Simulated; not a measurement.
**Nudged elastic band run: SiH₉C₁₆**

The input (input.yaml):

```yaml
crystal:
  lattice:
    - [5.048742, 0.0, 0.0]
    - [2.524371, 4.372339, 0.0]
    - [0.0, 0.0, 17.776426]
  atoms:
    - { symbol: H, position: [0.1666667, 0.1666667, 0.0562543] }
    - { symbol: H, position: [0.6666667, 0.1666667, 0.0562543] }
    - { symbol: H, position: [0.1666667, 0.6666667, 0.0562543] }
    - { symbol: H, position: [0.6666667, 0.6666667, 0.0562543] }
    - { symbol: C, position: [0.1666667, 0.1666667, 0.118134] }
    - { symbol: C, position: [0.6666667, 0.1666667, 0.118134] }
    - { symbol: C, position: [0.1666667, 0.6666667, 0.118134] }
    - { symbol: C, position: [0.6666667, 0.6666667, 0.118134] }
    - { symbol: C, position: [-0.1666667, 0.3333333, 0.147121] }
    - { symbol: C, position: [0.3333333, 0.3333333, 0.147121] }
    - { symbol: C, position: [-0.1666667, 0.8333333, 0.147121] }
    - { symbol: C, position: [0.3333333, 0.8333333, 0.147121] }
    - { symbol: C, position: [-0.16672757, 0.33368276, 0.23367789] }
    - { symbol: C, position: [0.3334255, 0.33351648, 0.2330867] }
    - { symbol: C, position: [-0.16640431, 0.83365473, 0.23320638] }
    - { symbol: C, position: [0.33354703, 0.83346661, 0.23366713] }
    - { symbol: C, position: [-5.22e-06, 0.00014535, 0.26242957] }
    - { symbol: C, position: [0.50080854, -7.23e-06, 0.25978679] }
    - { symbol: C, position: [-0.00011832, 0.50082259, 0.25978128] }
    - { symbol: C, position: [0.49987311, 0.50018839, 0.25995822] }
    - { symbol: H, position: [0.50484932, -0.00088795, 0.32277211] }
    - { symbol: H, position: [-0.0008635, 0.50480996, 0.32277581] }
    - { symbol: H, position: [0.49914052, 0.50021804, 0.32241544] }
    - { symbol: Si, position: [0.99326498, -0.00593696, 0.37125238], spin: 0.07 }
    - { symbol: H, position: [0.82205833, 0.30667343, 0.4061704] }
    - { symbol: H, position: [1.30542488, -0.16569127, 0.40665122] }
magnetization:
  spin_polarized: true
basis:
  ecutwfc: 420.0
kpoints:
  mp_grid: { grid: [3, 3, 1] }
hamiltonian:
  xc: lda
  pseudopotentials: { kind: paw, paw: { folder: soft_1 } }
scf:
  occupations: { method: gaussian, width: 0.05 }
  lower_state_search: "off"
neb:
  images: 5
  f_tol: 0.03
  initial_path: idpp
  max_iterations: 59
  constraints: [{ sites: [0, 1, 2, 3, 4, 5, 6, 7, 8, 9, 10, 11] }]
  final_atoms:
    - { symbol: H, position: [0.16666668, 0.16666667, 0.05625428] }
    - { symbol: H, position: [0.66666673, 0.16666667, 0.05625428] }
    - { symbol: H, position: [0.16666669, 0.6666667, 0.05625428] }
    - { symbol: H, position: [0.66666673, 0.6666667, 0.05625428] }
    - { symbol: C, position: [0.16666668, 0.16666667, 0.11813398] }
    - { symbol: C, position: [0.66666673, 0.16666667, 0.11813398] }
    - { symbol: C, position: [0.16666669, 0.6666667, 0.11813398] }
    - { symbol: C, position: [0.66666673, 0.6666667, 0.11813398] }
    - { symbol: C, position: [-0.16666667, 0.33333335, 0.14712097] }
    - { symbol: C, position: [0.33333337, 0.33333335, 0.14712097] }
    - { symbol: C, position: [-0.16666666, 0.83333337, 0.14712097] }
    - { symbol: C, position: [0.33333338, 0.83333337, 0.14712097] }
    - { symbol: C, position: [-0.16580219, 0.33261591, 0.23330743] }
    - { symbol: C, position: [0.33320833, 0.33341225, 0.23302962] }
    - { symbol: C, position: [-0.16578351, 0.83316592, 0.23330179] }
    - { symbol: C, position: [0.33263536, 0.83366894, 0.23422463] }
    - { symbol: C, position: [0.00019363, -8.305e-05, 0.26323319] }
    - { symbol: C, position: [0.50073341, -6.676e-05, 0.25949337] }
    - { symbol: C, position: [-0.00026725, 0.50011772, 0.25978444] }
    - { symbol: C, position: [0.50074185, 0.49933179, 0.25951399] }
    - { symbol: H, position: [0.5025094, 0.0027634, 0.32237557] }
    - { symbol: H, position: [0.00012913, 0.50000816, 0.32294979] }
    - { symbol: H, position: [0.50245432, 0.49474829, 0.32239419] }
    - { symbol: Si, position: [0.92422113, 0.03754343, 0.37359188] }
    - { symbol: H, position: [0.31064357, 0.75961476, 0.39970985] }
    - { symbol: H, position: [1.31024554, -0.0686168, 0.39960738] }
  order_check: true
```

Launched with:

```bash
$ dft run input.yaml --threads 2 --pin off --max-ram 5120MiB --backend cpu --events-out ev --progress --plain --runs-dir out
```

Output, in part (warnings, iteration lines):

```
NEB end point (image 0): max|allowed force component| = 1.573e-2 eV/Å (the criterion of neb.relax_end_points is 1.000e-2)
NEB end point (image 6): max|allowed force component| = 9.737e-3 eV/Å (the criterion of neb.relax_end_points is 1.000e-2)
NEB iter   1: max|band force component| = 1.488e0 eV/Å  barrier→ = 2.5736 eV  barrier← = 0.9769 eV  Δτ_max = 0.2000 Å  (104 SCF iters)
NEB iter   2: max|band force component| = 9.193e-1 eV/Å  barrier→ = 2.3268 eV  barrier← = 0.7301 eV  Δτ_max = 0.2000 Å  (49 SCF iters)
NEB iter   3: max|band force component| = 4.254e0 eV/Å  barrier→ = 2.0160 eV  barrier← = 0.4193 eV  Δτ_max = 0.1048 Å  (50 SCF iters)
NEB iter   4: max|band force component| = 8.098e-1 eV/Å  barrier→ = 1.8951 eV  barrier← = 0.2984 eV  Δτ_max = 0.2000 Å  (45 SCF iters)
NEB iter   5: max|band force component| = 8.980e-1 eV/Å  barrier→ = 1.8531 eV  barrier← = 0.2565 eV  Δτ_max = 0.1010 Å  (48 SCF iters)
NEB iter   6: max|band force component| = 7.904e-1 eV/Å  barrier→ = 1.7227 eV  barrier← = 0.1261 eV  Δτ_max = 0.1004 Å  (45 SCF iters)
NEB iter   7: max|band force component| = 4.224e-1 eV/Å  barrier→ = 1.6855 eV  barrier← = 0.0888 eV  CI = image 5  Δτ_max = 0.2000 Å  (48 SCF iters)
NEB iter   8: max|band force component| = 3.445e-1 eV/Å  barrier→ = 1.7075 eV  barrier← = 0.1109 eV  CI = image 5  Δτ_max = 0.2000 Å  (47 SCF iters)
[... lines left out ...]
Error: NEB band did not converge after 59 iterations: max|band force component| = 1.24e0 eV/Å (threshold 3.0e-2); raise `neb.max_iterations` in a new run, which can start from the last band evaluated (`neb.initial_path`, with `crystal.atoms` and `neb.final_atoms` set to its first and last images), …
```

It did not converge within its limit. The band didn't meet its force threshold, so its energies are provisional: the largest band force was still 1.24 eV/Å, and over the last iterations the top moved between 1.70 and 1.71 eV. Neighbouring images lie up to 1.6 Å apart, so the band is torn or far too coarse. Inner images lie below an end point, which means an intermediate or an end that isn't the lowest structure nearby. Limits of this set-up: coarse k mesh, thin slab, slab without dipole correction, no dispersion correction for a molecule that may bind weakly, PAW files made for another functional.

Final band:

```csv
image,path coordinate (Å),energy (eV)
0,0.00,0.00
1,1.62,0.17
2,3.16,1.71
3,4.35,1.43
4,5.55,1.48
5,6.74,1.70
6,7.56,1.60
```

The run took 65 min on 2 threads of Arm Neoverse V1, on a shared host, peak memory 1.4 GiB.
